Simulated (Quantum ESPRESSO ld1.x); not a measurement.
Task: Np+, 92 electrons, occupied as [Hg] 5f4 6p5.5 6d1 7s1.5 (fractional occupations, a model configuration). All-electron calculation, Dirac Kohn-Sham, OLYP, spin-unpolarised, spherical densities, point nucleus; open shells are shared between the two j in proportion to 2j + 1. Program: ld1.x of Quantum ESPRESSO 7.5. Some entries of the table are withheld. Estimate them.

orbital,occ.,eigenvalue (hartree),<r^2> (bohr^2),<r> (bohr)
1s1/2,2,-4370.8616,0.0002534,0.01342
2s1/2,2,-820.2544,0.003728,0.05555
2p1/2,2,-791.0062,0.002565,0.04493
2p3/2,4,-642.4992,0.003729,0.05530
3s1/2,2,-208.1117,0.02413,0.1447
3p1/2,2,-194.8740,0.02166,0.1359
3p3/2,4,-160.5448,0.02777,0.1545
3d3/2,4,-139.7950,0.02080,0.1331
3d5/2,6,-132.8687,0.02242,0.1386
4s1/2,2,-53.6428,0.1116,0.3142
4p1/2,2,-47.6709,0.1112,0.3124
4p3/2,4,-38.6616,0.1385,0.3492
4d3/2,4,(1),0.1375,(2)
4d5/2,6,(3),0.1461,(4)
4f5/2,6,-15.1205,0.1388,0.3444
4f7/2,8,-14.6851,0.1430,0.3498
5s1/2,2,-12.2448,0.4765,0.6528
5p1/2,2,-9.9084,0.5168,0.6783
5p3/2,4,-7.7427,0.6440,0.7575
5d3/2,4,-4.3329,(5),0.8452
5d5/2,6,-4.0102,(6),0.8730
6s1/2,2,-2.1225,2.289,1.432
6p1/2,1.83333,(7),2.853,1.594
6p3/2,3.66667,(8),3.739,1.824
5f5/2,1.71429,(9),2.210,1.343
5f7/2,2.28571,(10),2.346,1.381
7s1/2,1.5,-0.3555,14.94,3.647
6d3/2,0.4,-0.3298,8.567,(11)
6d5/2,0.6,-0.3040,9.498,(12)
7p1/2,0,-0.2298,23.56,4.568
7p3/2,0,-0.1947,30.87,5.244
6f5/2,0,-0.0506,106.0,9.655
6f7/2,0,-0.0504,106.9,9.697

Result: 
(1) 4d3/2 eigenvalue (hartree): -29.2117
(2) 4d3/2 <r> (bohr): 0.3454
(3) 4d5/2 eigenvalue (hartree): -27.5594
(4) 4d5/2 <r> (bohr): 0.3563
(5) 5d3/2 <r^2> (bohr^2): 0.8112
(6) 5d5/2 <r^2> (bohr^2): 0.8656
(7) 6p1/2 eigenvalue (hartree): -1.4380
(8) 6p3/2 eigenvalue (hartree): -1.0752
(9) 5f5/2 eigenvalue (hartree): -0.4684
(10) 5f7/2 eigenvalue (hartree): -0.4313
(11) 6d3/2 <r> (bohr): 2.714
(12) 6d5/2 <r> (bohr): 2.855

Time and hardware: the calculation behind this took 1.4 s (wall time) on one thread of Intel Xeon at 2.6 GHz. The host was shared with other jobs.
